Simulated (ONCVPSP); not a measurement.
**Pseudopotential generation for uranium (U): ONCV, PBE, non-relativistic.**

The input file (ONCVPSP 4.0.1):

```
# ATOM AND REFERENCE CONFIGURATION
# atsym  z   nc   nv     iexc    psfile
  U 92.00   12    6        4      upf
#
#   n    l    f
    1    0    2.00
    2    0    2.00
    2    1    6.00
    3    0    2.00
    3    1    6.00
    3    2   10.00
    4    0    2.00
    4    1    6.00
    4    2   10.00
    4    3   14.00
    5    0    2.00
    5    1    6.00
    5    2   10.00
    5    3    3.00
    6    0    2.00
    6    1    6.00
    6    2    1.00
    7    0    2.00
#
# PSEUDOPOTENTIAL AND OPTIMIZATION
# lmax
    3
#
#   l,   rc,      ep,       ncon, nbas, qcut
    0    2.20    0.00    4    9    7.10
    1    0.85    0.00    3    6    7.80
    2    1.20    0.00    4    9   11.30
    3    1.90    0.00    5   10   10.70
#
# LOCAL POTENTIAL
# lloc, lpopt,  rc(5),   dvloc0
    4    3    0.75    1.00
#
# VANDERBILT-KLEINMAN-BYLANDER PROJECTORs
# l, nproj, debl
    0    3    0.90
    1    2    2.30
    2    2    1.60
    3    2    4.00
#
# MODEL CORE CHARGE
# icmod, fcfact, rcfact
    0    0.00    0.00
#
# LOG DERIVATIVE ANALYSIS
# epsh1, epsh2, depsh
   -5.00    5.00    0.04
#
# OUTPUT GRID
# rlmax, drl
    6.00    0.01
#
# TEST CONFIGURATIONS
# ncnf
    4
# nvcnf
#   n    l    f
    6
    5    2   10.00
    5    3    3.00
    6    0    2.00
    6    1    6.00
    6    2    1.00
    7    0    1.00
#
    6
    5    2   10.00
    5    3    3.00
    6    0    2.00
    6    1    6.00
    6    2    1.00
    7    0    0.00
#
    6
    5    2   10.00
    5    3    3.00
    6    0    2.00
    6    1    6.00
    6    2    0.00
    7    0    0.00
#
    6
    5    2   10.00
    5    3    2.00
    6    0    2.00
    6    1    6.00
    6    2    0.00
    7    0    0.00
#
```

Command:

```bash
oncvpspnr.x < U.dat > U.out
```

Output (shortened: citation, most of the input echo, consistency checks and plot data are left out):

```
ONCVPSP  (Optimized Norm-Conservinng Vanderbilt PSeudopotential)
scalar-relativistic version 4.0.1

#   n    l    f        energy (Ha)
    1    0    2.00    -3.6915586E+03
    2    0    2.00    -6.4007229E+02
    2    1    6.00    -6.1924047E+02
    3    0    2.00    -1.6118319E+02
    3    1    6.00    -1.5100019E+02
    3    2   10.00    -1.3197922E+02
    4    0    2.00    -4.0577836E+01
    4    1    6.00    -3.5882259E+01
    4    2   10.00    -2.7131269E+01
    4    3   14.00    -1.5017143E+01
    5    0    2.00    -8.8349122E+00
    5    1    6.00    -7.0239934E+00
    5    2   10.00    -3.8664609E+00
    5    3    3.00    -3.6127381E-01
    6    0    2.00    -1.3208149E+00
    6    1    6.00    -8.1869874E-01
    6    2    1.00    -1.3827823E-01
    7    0    2.00    -1.2621301E-01

Reference configufation results
  iterations    28
  all-electron total energy (Ha)   -2.56684018D+04

Begin loop to  construct optimized pseudo wave functions
and semi-local pseudopoentials for all angular momenta

   Wellstate for l =  0  n =  8
     eigenvalue =   0.7738
     asymptotic potential =   1.2738
     half-point radius =  5.2282

Calculating optimized projector #   1

 for l=   0

    Fraction of norm inside rc  0.841378
    Optimizing pswf for qcut=   7.09 a_B^-1,  ecut=  25.14 Ha
    Residual kinetic energy error=  5.28D-09 Ha
 ERROR pspot:  first pseudo wave function has node,          program will stop
 ERROR pspot: try changing psp parameters for this l
```

oncvpspnr.x prints “scalar-relativistic version” in its banner although the run is non-relativistic.

The run stopped because the optimised pseudo-wave of the first projector has a node, so the radial equation cannot be inverted for a potential.

The run took about 0.3 s on one core of a shared server CPU.
